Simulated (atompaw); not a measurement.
# PBEsol PAW (atompaw) dataset for technetium (Tc), scalar-relativistic all-electron reference.

atompaw 4.2.0.5 was run on this input:

```
Tc 43
GGA-PBESOL scalarrelativistic loggrid 1500 logderivrange -2 5 176
5 5 4 0 0 0
5 1 0
4 2 5
0 0 0
c
c
c
c
v
c
c
c
v
c
v
2
2.75 2.25 2.45 2.65
y
0.3
n
y
3.5
n
y
0.85
n
custom polynom2 7 10 vanderbiltortho gaussian
bessel
2.75
2.75
2.75
2.75
2.75
1.90
PWSCFOUT
UPFDX 0.0125d0 UPFXMIN -7.d0 UPFZMESH 43.d0
END
```

Command:

```bash
atompaw < Tc.input > Tc.log
```

The program printed (summary file):

```
Completed calculations for Tc (AE)

 Exchange-correlation type: GGA, Perdew-Burke-Ernzerhof modified (PBEsol)

 Radial integration grid is logarithmic
 r0 =   2.0011262E-04 h =   8.6048428E-03   n =      1500 rmax =   8.0000000E+01

 Scalar relativistic calculation

 AEatom converged in  31 iterations
   nz     =  43.00
   delta  =       8.508509454544E-16

 All Electron Orbital energies:
  n  l      occupancy      energy
  1  0      2.0000000E+00 -1.5328867E+03
  2  0      2.0000000E+00 -2.1871483E+02
  3  0      2.0000000E+00 -3.8078150E+01
  4  0      2.0000000E+00 -5.3886465E+00
  5  0      2.0000000E+00 -3.7349694E-01
  2  1      6.0000000E+00 -1.9578619E+02
  3  1      6.0000000E+00 -3.0553132E+01
  4  1      6.0000000E+00 -3.3295217E+00
  5  1      0.0000000E+00 -1.0128849E-01
  3  2      1.0000000E+01 -1.8366164E+01
  4  2      5.0000000E+00 -4.9028381E-01

 Total energy
   Total                    :    -8566.68639151701063

 ---
 Completed calculations for Tc (SC)

 Exchange-correlation type: GGA, Perdew-Burke-Ernzerhof modified (PBEsol)

 Radial integration grid is logarithmic
 r0 =   2.0011262E-04 h =   8.6048428E-03   n =      1500 rmax =   8.0000000E+01

 Scalar relativistic calculation

 SCatom converged in   4 iterations
   nz     =  43.00
   delta  =       8.769470363801E-16

 Valence Electron Orbital energies:
  n  l      occupancy      energy
   5  0      2.0000000E+00 -3.7349694E-01
   5  1      0.0000000E+00 -1.0128849E-01
   4  2      5.0000000E+00 -4.9028381E-01

 Total energy
   Total                    :    -8566.68639149898445
   Valence                  :     -267.07451838128981

 PAW parameters:
       lmax =            2
         rc =    2.7661687995896975
        irc =         1109
   rc_shape =    2.2500004942791465
    rc_vloc =    2.4522015109550135
    rc_core =    2.6725721303851135
   Vloc: truncated form - Vps(r)=A.sin(qr)/r for r<rc
   Projector type: improved polynomial pseudization + Vanderbilt ortho.
   Gaussian compensation charge shape with gausstol =   1.0000E-04

 Number of basis functions     6
 No.   n  nodes  l      Energy         Cp coeff         Occ
  1    5    4    0   -0.3734969E+00  0.1989188E+03  0.2000000E+01
  2  999    5    0    0.3000000E+00  0.2817823E+02  0.0000000E+00
  3    5    3    1   -0.1012885E+00  0.1900576E+02  0.0000000E+00
  4  999    4    1    0.3500000E+01  0.1667144E+00  0.0000000E+00
  5    4    1    2   -0.4902838E+00 -0.2439449E+01  0.5000000E+01
  6  999    2    2    0.8500000E+00 -0.4629406E+00  0.0000000E+00

 Eigenvalues of overlap operator (in the basis of projectors):
    1        2.65010802E-01
    2        3.30636393E-01
    3        2.00207872E+00
    4        4.77852867E+01
    5        7.52818147E+01
    6        3.88574496E+02

 Orbital leakage outside PAW augmentation regions
   orb  is_core?  %out_of_sphere
   1 0    T           0.00
   2 0    T           0.00
   3 0    T           0.00
   4 0    T           0.06
   5 0    F          62.87
   2 1    T           0.00
   3 1    T           0.00
   4 1    T           0.35
   5 1    F          86.84
   3 2    T           0.00
   4 2    F          10.50

 Summary of PAW energies
   Total valence energy     :   -267.07458663710253
   Smooth energy            :     11.81528398675744
   One center               :   -278.88987062385996
   Smooth kinetic           :      3.09603260764064
   Vloc energy              :      0.50290627086663
   Smooth exch-corr         :     -1.94634926013724
   One-center xc            :   -249.91053666403391
```

The run took about 4.3 s on one core of a shared server CPU.
